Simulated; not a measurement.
Values are calculated unless marked as measured or tabulated.
Species: the silicon ion Si3+. Configuration: [He] 2s1 2p6 3s1 3p1 (not the ground configuration). Level of theory: scalar-relativistic Kohn-Sham, exchange-only B88, spin-unpolarised, spherical densities, point nucleus (a radial shooting solver on a logarithmic mesh with Libxc functionals).

Local quantities along the radius. ELF = 1/(1 + alpha^2) is the electron localisation function; alpha = (tau - tau_W)/tau_unif compares the Pauli kinetic energy density with that of the uniform gas. tau is taken from the large components.

```
   r/bohr * ELF (the largest magnitude, 1, reaches the edge; | marks zero)
 0.003585 |                                                      *
 0.004074 |                                                      *
  0.00463 |                                                      *
 0.005263 |                                                      *
 0.006029 |                                                      *
 0.006853 |                                                      *
 0.007788 |                                                      *
 0.008852 |                                                      *
  0.01006 |                                                      *
  0.01143 |                                                      *
    0.013 |                                                      *
  0.01477 |                                                      *
  0.01692 |                                                      *
  0.01923 |                                                      *
  0.02186 |                                                      *
  0.02484 |                                                      *
  0.02824 |                                                      *
  0.03209 |                                                      *
  0.03648 |                                                      *
  0.04146 |                                                      *
   0.0475 |                                                      *
  0.05398 |                                                      *
  0.06135 |                                                      *
  0.06973 |                                                     *
  0.07925 |                                                     *
  0.09007 |                                                   *
   0.1024 |                                                *
   0.1164 |                                         *
   0.1333 |                               *
   0.1515 |                     *
   0.1722 |              *
   0.1957 |            *
   0.2224 |              *
   0.2528 |                   *
   0.2873 |                           *
   0.3266 |                                  *
   0.3741 |                                       *
   0.4252 |                                          *
   0.4833 |                                           *
   0.5493 |                                          *
   0.6243 |                                        *
   0.7096 |                                 *
   0.8064 |                     *
   0.9166 |         *
     1.05 |   *
    1.193 |   *
    1.356 |        *
    1.542 |                    *
    1.752 |                                *
    1.991 |                                    *
    2.263 |                                  *
    2.572 |                           *
    2.947 |                *
     3.35 |      *
    3.807 | *
    4.327 *
    4.918 *
    5.589 *
```

On this mesh the ELF has minima near r = 0.20, 1.2 bohr, which separate the shells, and maxima near 0.48 (0.80), 2.0 (0.67).

Run time: the calculation behind this needed 0.08 s (wall time) on one thread (processor not recorded).
